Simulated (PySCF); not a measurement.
Level of theory: TPSSh-D3(BJ)/def2-TZVP // B3LYP-D3(BJ)/def2-TZVP run with PySCF 2.14.0. All species are isolated molecules in the gas phase. One relaxed conformer stands for a flexible species; it need not be the lowest. Excitations are Tamm–Dancoff values on a coarser integration grid. The basis has no diffuse functions, so Rydberg states are missing or too high.

Reference species (SMILES): `CC(=O)C#N` (neutral, multiplicity 1).

```json
{
  "LUMO": "-3.02 eV",
  "HOMO": "-7.86 eV",
  "brightest of the four lowest singlets (TDA)": "6.68 eV"
}
```

Changed species: `CC(=O)C=S` (O–C–C–S torsion 180°) (X = thioformyl; the reference has X = cyano).

**Question.** Give the shifts of the LUMO, HOMO and brightest of the four lowest singlets (TDA).

**Answer.** the LUMO falls by 0.97 eV, to -3.99 eV; the HOMO rises by 1.55 eV, to -6.31 eV; the brightest of the four lowest singlets (TDA) falls by 0.64 eV, to 6.04 eV.
